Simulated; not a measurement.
Species: the rhenium ion Re36+. Configuration: [Kr] 4d3 (the NIST ground configuration). Calculated with a radial shooting solver on a logarithmic mesh with Libxc functionals: scalar-relativistic Kohn-Sham, revPBE, spin-polarised, spherical densities, finite nucleus; open shells are filled with parallel spins first (spin-orbit coupling, left out, can overturn this in heavy ions); Fermi nuclear charge, rms radius 5.3698 fm.

Normalised radial functions P(r) = r R(r), r in bohr:

| r | 4s down | 4p down |
|---|---|---|
| 0.0009576 | 0.1736 | 0.0051 |
| 0.001217 | 0.2075 | 0.0076 |
| 0.00156 | 0.2478 | 0.0115 |
| 0.001983 | 0.2918 | 0.0172 |
| 0.002521 | 0.3398 | 0.0256 |
| 0.003205 | 0.3901 | 0.0380 |
| 0.004074 | 0.4392 | 0.0562 |
| 0.005179 | 0.4818 | 0.0827 |
| 0.006637 | 0.5102 | 0.1222 |
| 0.008437 | 0.5108 | 0.1761 |
| 0.01073 | 0.4705 | 0.2494 |
| 0.01363 | 0.3734 | 0.3452 |
| 0.01733 | 0.2070 | 0.4626 |
| 0.02204 | -0.0307 | 0.5936 |
| 0.02801 | -0.3194 | 0.7164 |
| 0.0359 | -0.6119 | 0.7920 |
| 0.04563 | -0.7898 | 0.7544 |
| 0.05801 | -0.7431 | 0.5429 |
| 0.07375 | -0.3856 | 0.1252 |
| 0.09375 | 0.2425 | -0.4409 |
| 0.1192 | 0.8970 | -0.9599 |
| 0.1527 | 1.1667 | -1.1226 |
| 0.1942 | 0.6944 | -0.6635 |
| 0.2468 | -0.4032 | 0.3345 |
| 0.3138 | -1.5061 | 1.3806 |
| 0.3989 | -1.9077 | 1.8501 |
| 0.5071 | -1.4650 | 1.5248 |
| 0.6498 | -0.6912 | 0.7905 |
| 0.826 | -0.2011 | 0.2582 |
| 1.05 | -0.0320 | 0.0474 |
| 1.335 | -0.0024 | 0.0043 |

4s down: eigenvalue -1916.8 eV, 3 radial nodes at r = 0.0214, 0.0861, 0.228 bohr, <r> = 0.402 bohr, 90 % of the charge inside 0.569 bohr. 4p down: eigenvalue -1745.9 eV, 2 radial nodes at r = 0.0780, 0.230 bohr, <r> = 0.415 bohr, 90 % of the charge inside 0.592 bohr.

Time and hardware: the calculation behind this needed 0.16 s of wall time on one thread (processor not recorded).
